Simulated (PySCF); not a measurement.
**Deuteron quadrupole couplings in `CC[C@@H]1CC12CC2`**

C7H12.
Cartesian coordinates in Å at the GFN2-xTB level; atoms count from 1:
```xyz
19
C7H12 angstrom
C     -2.2426    0.2944   -0.7240
C     -1.4116    0.6764    0.4969
C     -0.3546   -0.3636    0.7919
C      0.8658    0.0046    1.6125
C      0.9828   -0.2773    0.1634
C      1.6079    0.3658   -1.0124
C      1.8394   -1.1005   -0.7171
H     -2.7328   -0.6639   -0.5659
H     -3.0062    1.0442   -0.9183
H     -1.6089    0.2112   -1.6034
H     -0.9294    1.6404    0.3228
H     -2.0683    0.7801    1.3655
H     -0.7600   -1.3581    0.9502
H      1.2503   -0.7180    2.3185
H      0.9593    1.0291    1.9448
H      0.9891    0.6249   -1.8595
H      2.4274    1.0521   -0.8518
H      1.3687   -1.8300   -1.3609
H      2.8139   -1.4027   -0.3606
```

Level: PBE0/pcSseg-1 (PySCF, non-relativistic); Q(2H) = 0.00286 b; rigid geometry, the same for H and D, with no vibrational averaging.

Question: Rank these positions by the coupling χzz of a deuteron there, largest first.
A. H10 (methyl hydrogen)
B. H17 (methylene hydrogen)
C. H11 (methylene hydrogen)

Answer: B (222 kHz), A (213 kHz), C (204 kHz).

Q: Tabulate Vzz, the asymmetry η and χzz = 234.96 MHz × Q × Vzz for every hydrogen position.

A: 
```
atom  bonded to  bond length (Å)  Vzz (au)     η  χzz (kHz)
  H8         C1            1.088    0.3149  0.02        212
  H9         C1            1.088    0.3165  0.01        213
 H10         C1            1.087    0.3173  0.01        213
 H11         C2            1.092    0.3039  0.03        204
 H12         C2            1.094    0.3019  0.01        203
 H13         C3            1.085    0.3190  0.08        214
 H14         C4            1.081    0.3308  0.07        222
 H15         C4            1.081    0.3300  0.07        222
 H16         C6            1.081    0.3315  0.07        223
 H17         C6            1.081    0.3299  0.07        222
 H18         C7            1.081    0.3302  0.07        222
 H19         C7            1.081    0.3303  0.07        222
```

Q: How does χzz go with the bond length over the 12 C–H bonds?

A: A straight-line fit has a slope of -15.2 kHz for each 0.01 Å, with a correlation coefficient of -1.00, over lengths from 1.081 to 1.094 Å. The longer bonds have the smaller couplings here.

Geometry: GFN2-xTB, one conformer, isolated molecule. GFN2-xTB bond lengths can be off by several hundredths of an ångström, more for odd bonds, and the gradients follow them. With a basis this small, the couplings can be 20 % off.

The PBE0/pcSseg-1 NMR shielding run behind this (19 atoms in its input) took 39 s of wall time on one thread (processor not recorded).
